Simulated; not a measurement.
The gradient vanishes at this geometry of SnH4.

```xyz
5

Sn     0.0000     0.0000     0.0000
H     -1.1161     1.1622    -0.4934
H      0.2217    -1.1255    -1.2344
H     -0.5754    -0.7826     1.3770
H      1.4697     0.7461     0.3507
```
Charge 0, spin multiplicity 1.

**Question.** Minimum or saddle, according to frozen-core MP2/def2-TZVP with def2 ECPs, restricted as run?

**Answer.** Minimum. Vibrational wavenumbers (cm⁻¹): 709, 709, 709, 785, 785, 2061, 2061, 2061, 2061.
